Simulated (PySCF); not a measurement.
This PySCF input asks for the NMR shieldings of `[C@H]1(C(=C)C)CC[CH2][AlH][CH2]1`, C8H15Al; the geometry comes from GFN2-xTB.

```python
import basis_set_exchange as bse
import numpy as np
from pyscf import gto, dft
from pyscf.prop import nmr

atoms = """
C    -1.825679    0.280635   -1.882796
C    -1.668472    0.433293   -0.576949
C    -2.781618    0.924039    0.299955
C    -0.355878    0.177605    0.129961
C     0.333052   -1.104039   -0.369786
C     1.293138   -1.727268    0.650105
C     2.650521   -0.997332    0.738699
Al    2.299313    0.966244    0.801264
C     0.548511    1.428849   -0.030181
H    -2.761771    0.500267   -2.368799
H    -1.033769   -0.068324   -2.522469
H    -2.466015    1.804072    0.860079
H    -3.054866    0.153407    1.021305
H    -3.661394    1.179251   -0.285096
H    -0.568849    0.044029    1.198512
H    -0.442343   -1.836778   -0.608446
H     0.885022   -0.888249   -1.287330
H     0.811761   -1.726018    1.632473
H     1.455797   -2.774569    0.373727
H     3.234627   -1.270073   -0.154378
H     3.221173   -1.410948    1.582008
H     3.229388    1.982164    1.500646
H     0.033442    2.295068    0.410072
H     0.613177    1.654438   -1.105019
"""
names = dict.fromkeys(["C", "Al", "H"], "pcSseg-1")
basis = {el: gto.basis.parse(bse.get_basis(n, elements=[el], fmt="nwchem")) for el, n in names.items()}
mol = gto.M(atom=atoms, basis=basis, charge=0, verbose=0)
mf = dft.RKS(mol, xc="PBE0")
mf.grids.level = 2
mf.grids.alignment = dft.numint.BLKSIZE   # the property module wants whole blocks of grid points
mf.conv_tol = 1e-9
mf.kernel()

calc = nmr.RKS(mf)   # GIAO
C = mf.mo_coeff
Co = C[:, mf.mo_occ > 0]
resp = mf.gen_response(singlet=True, hermi=2)
def vind(x):   # induced exchange potential for any number of trial vectors
    d = np.einsum("pi,xij,qj->xpq", C, 2 * x.reshape(-1, C.shape[1], Co.shape[1]), Co, optimize=True)
    return np.einsum("xpq,pi,qj->xij", resp(d - d.transpose(0, 2, 1)), C, Co, optimize=True).ravel()
mo1, _ = nmr.rhf.solve_mo1(calc, with_cphf=vind)
sigma = calc.kernel(mo1)
for i, s in enumerate(sigma):   # ppm
    w = np.linalg.eigvalsh((s + s.T) / 2)
    print("%2d %-2s iso %8.1f  s11 %8.1f  s22 %8.1f  s33 %8.1f" % (i, mol.atom_pure_symbol(i), w.mean(), *w))
```

Task: What does it print?

Result: 
```
 0 C  iso     75.4  s11    -27.2  s22     96.0  s33    157.4
 1 C  iso     16.3  s11   -115.7  s22     10.2  s33    154.3
 2 C  iso    159.2  s11    135.1  s22    156.4  s33    186.1
 3 C  iso    137.3  s11    115.5  s22    139.5  s33    157.0
 4 C  iso    143.3  s11    135.9  s22    140.6  s33    153.4
 5 C  iso    154.2  s11    142.2  s22    150.2  s33    170.2
 6 C  iso    168.8  s11    153.6  s22    165.8  s33    186.8
 7 Al iso    257.3  s11    178.0  s22    228.7  s33    365.1
 8 C  iso    156.0  s11    136.9  s22    150.2  s33    181.0
 9 H  iso     26.7  s11     24.6  s22     25.3  s33     30.2
10 H  iso     26.8  s11     23.5  s22     24.8  s33     32.2
11 H  iso     29.6  s11     25.3  s22     29.4  s33     34.1
12 H  iso     29.8  s11     25.8  s22     28.6  s33     35.0
13 H  iso     29.9  s11     25.9  s22     28.3  s33     35.7
14 H  iso     30.2  s11     26.3  s22     30.7  s33     33.6
15 H  iso     29.7  s11     24.3  s22     30.5  s33     34.1
16 H  iso     30.4  s11     26.8  s22     31.0  s33     33.4
17 H  iso     30.3  s11     26.2  s22     29.9  s33     34.8
18 H  iso     29.2  s11     23.3  s22     28.4  s33     35.9
19 H  iso     31.1  s11     26.8  s22     29.3  s33     37.2
20 H  iso     30.6  s11     25.8  s22     28.3  s33     37.7
21 H  iso     26.0  s11     23.3  s22     23.7  s33     31.1
22 H  iso     30.1  s11     25.5  s22     29.7  s33     35.3
23 H  iso     31.2  s11     28.1  s22     30.1  s33     35.5
```

These numbers come from an equivalent density-fitted implementation of the same equations, which agrees with the script to about 0.01 ppm for H and up to a few tenths of a ppm for heavy atoms, so last digits may differ.

Size and cost of the density-fitted run: 235 basis functions, 99 s wall time on 1 thread of an Arm Neoverse N1, shared host; peak memory 1.1 GiB.
